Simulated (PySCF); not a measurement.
Structure problem from calculated spectra and properties.

Formula: C5H13OPSi.

| Item | Value |
| --- | --- |
| 13C NMR | chemical shifts (computed TMS as zero) by class: 28.6 (2 C), 7.4 (2 C), -5.2 (1 C) ppm [GIAO CAM-B3LYP/pcSseg-1] |
| Triplet | lowest triplet excitation (Tamm–Dancoff): 6.78 eV [TDA CAM-B3LYP/def2-SVPD] |
| UV, first state | lowest singlet excitation: 7.10 eV (175 nm, f = 0.022) [TDDFT CAM-B3LYP/def2-SVPD] |
| Dipole | 5.31 D [CAM-B3LYP/def2-SVPD] |
| 1H NMR | chemical shifts (computed TMS as zero) by class: 6.65 (1 H), 3.96 (1 H), 2.01 (2 H), 1.53 (2 H), 0.85 (2 H), 0.39 (2 H), 0.05 (3 H) ppm [GIAO CAM-B3LYP/pcSseg-1] |
| Rotational structure | rotational constants A, B, C: 3.043, 0.872, 0.730 GHz [PBE0-D3(BJ)/def2-SVP] |

Gas-phase values; electronic properties from PySCF, density fitting. Levels stand in brackets. One conformer (not necessarily the lowest) at the PBE0-D3(BJ)/def2-SVP geometry, without solvent, vibrations or thermal averaging. NMR classes are plain means over equivalent atoms (diastereotopic ones count apart unless rotation or inversion swaps them), as if these changed places fast.

Question: Give a SMILES that accounts for the data.

Answer: Numbering: `[CH3:1][Si@H:2]1[CH2:3][CH2:4][P@H:5](=[O:6])[CH2:7][CH2:8]1`. 5 carbons fall into 3 classes; from least to most shielded: ring sp3 carbon bound to phosphorus [C4/C7] (28.6 ppm, 2 C), ring sp3 carbon bound to silicon [C3/C8] (7.4 ppm, 2 C), Si-methyl carbon [C1] (-5.2 ppm). Hydrogen classes from least to most shielded: 1 H on a phosphoryl phosphorus, P5 (6.65 ppm), 1 H on an SiH silicon, Si2 (3.96 ppm), 2 H on 2 like atoms (sp3 carbon bound to phosphorus), C4/C7 (2.01 ppm), 2 H on 2 like atoms (sp3 carbon bound to phosphorus), C4/C7 (1.53 ppm), 2 H on 2 like atoms (sp3 carbon bound to silicon), C3/C8 (0.85 ppm), 2 H on 2 like atoms (sp3 carbon bound to silicon), C3/C8 (0.39 ppm), 3 H on an Si-methyl carbon, C1 (0.05 ppm). The optimised geometry has point group Cs and is an asymmetric top. Structure: `C[Si@H]1CC[P@H](=O)CC1`. Computed isomers that give other values at the same levels: `[SiH3]CP1CCOCC1` (rotational constant A: 3.263 GHz; this holds for the one conformer computed); `C[SiH2]P1CCOCC1` (lowest singlet excitation: 5.72 eV (217 nm, f = 0.022)). The assignments are read from this structure; whether some other isomer fits the data as well wasn't checked.

Wall-clock times with 21 atoms in the input: CAM-B3LYP/pcSseg-1 NMR shielding, 98 s; PBE0-D3(BJ)/def2-SVP geometry optimisation (2 runs), 62 s to 3.7 min each; TDDFT CAM-B3LYP/def2-SVPD (2 runs), 4 to 12 min each. They ran on one thread of various AMD EPYC and Arm Neoverse processors. The times give a sense of scale, and aren't a controlled comparison. The hosts were shared with other jobs.
